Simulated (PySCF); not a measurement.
ClSe (SMILES Cl[Se+]), charge +1, singlet, at a GFN2-xTB geometry. Base run: CASSCF(4,3)/6-31G* (PySCF).

The PySCF input:
```python
from pyscf import gto, scf, mcscf
import numpy

mol = gto.Mole()
mol.atom = '''
    Se   -0.000000   -0.000000   -0.679303
    Cl    0.000000    0.000000    1.358606
'''
mol.basis = '6-31g*'
mol.charge = 1
mol.spin = 0
mol.verbose = 4
mol.build()

mf = scf.RHF(mol)
mf.kernel()
mc = mcscf.CASSCF(mf, 3, 4)
mc.fix_spin_(ss=0.0)
mc.kernel()
occ = numpy.linalg.eigvalsh(mc.fcisolver.make_rdm1(mc.ci, mc.ncas, mc.nelecas))[::-1]
ss = mc.fcisolver.spin_square(mc.ci, mc.ncas, mc.nelecas)[0]
print('natural occupations', occ.round(4), ' <S^2>', round(ss, 4))
```

Variants of this job, named by their change:

```csv
change,ΔE vs base (kcal/mol),natural occupations,<S^2> of the state
base,0.000,1.98 1.30 0.72,0.00
orbitals = fixed (CASCI),4.77,1.98 1.70 0.32,0.00
start = MP2 natural orbitals,1.31,1.99 1.92 0.09,0.00
state_average = 2 states,0.129,-,-
"active space = 8 electrons, 8 orbitals",-36.06,1.96 1.96 1.96 1.03 1.02 0.05 0.01 0.01,0.00
solver = newton,0.000,1.98 1.30 0.72,0.00
conv_tol = 1e-5,0.000,1.98 1.31 0.71,0.00
"active space = 6 electrons, 5 orbitals",-5.60,1.98 1.98 1.02 1.01 0.01,0.00
fix_spin_ = off,?,?,?
correction = SC-NEVPT2,?,1.98 1.30 0.72,0.00
orbitals = fixed (CASCI); correction = SC-NEVPT2,?,1.98 1.70 0.32,0.00
```

Task: What belongs in the gaps?

Result: 
- fix_spin_ = off, ΔE vs base (kcal/mol): -25.98
- fix_spin_ = off, natural occupations: 2.00 1.00 1.00
- fix_spin_ = off, <S^2> of the state: 2.00
- correction = SC-NEVPT2, ΔE vs base (kcal/mol): -254.7
- orbitals = fixed (CASCI); correction = SC-NEVPT2, ΔE vs base (kcal/mol): -252.8

Active orbitals are taken around the Fermi level unless the row says otherwise; CASSCF can end in different local minima, and two programs can end on different orbitals. State-averaged rows give the lowest state.
